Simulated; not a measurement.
Born–Oppenheimer molecular dynamics of ClH3Sn (5 atoms, charge 0, multiplicity 1). It goes on from the last frame of an earlier run, with new velocities.

These are results of RKS PBE0-D4/def2-SVP, not measurements.

```json
{
 "ensemble": "NVT, Nosé–Hoover chain",
 "time step": "3 fs",
 "steps asked": "40",
 "set temperature": "1500 K",
 "thermostat": "time constant 300 fs, chain length 1",
 "seed": "102648"
}
```

First frame:

```xyz
5
Properties=species:S:1:pos:R:3
Sn -0.005 0.001 -0.056
Cl 0.003 -0.005 2.312
H 1.728 -0.025 -0.460
H -0.745 1.510 -0.528
H -0.712 -1.455 -0.351
```

**Question.** What does the run give?

**Answer.** All steps were run.

```json
{"steps done": "40", "time covered": "120 fs", "mean temperature over the second half": "938 K", "spread of the potential energy over the second half": "24.3 meV per atom", "mean potential energy of the second half above the start": "48.5 meV per atom"}
```

The conserved energy wandered by up to 5.1 meV per atom (net 4.0 meV per atom), which is poor conservation. The mean temperature of the second half is 37 % below the set value. A step of 3 fs is long for free X–H stretches (periods near 10 fs) and can bias their spread and the temperature. A run of 0.12 ps of so small a system gives no equilibrium averages.

**Question.** What happens to the structure?

**Answer.** The same pairs are bonded in the first frame and the last. Pairs count as bonded within 1.25 times the sum of covalent radii (0.12 Å more for H–H). This is one draw of velocities; another would differ in detail.

**Question.** How do temperature and energy run in time?

**Answer.** 
```tsv
time (fs)	T (K)	potential energy less start (eV)	conserved less start (meV/atom)
0	1500	0.000	0.00
9	618	0.359	3.43
18	822	0.270	1.48
27	828	0.277	3.13
36	971	0.215	1.63
45	1126	0.161	2.62
54	500	0.413	4.13
63	684	0.338	3.35
72	1434	0.044	2.10
81	484	0.425	4.18
90	975	0.222	1.38
99	1082	0.185	1.62
108	857	0.277	1.86
117	1263	0.106	-1.59
```

The run took 69 s on 1 thread of Arm Neoverse V2, on a shared host, peak memory 0.11 GiB.
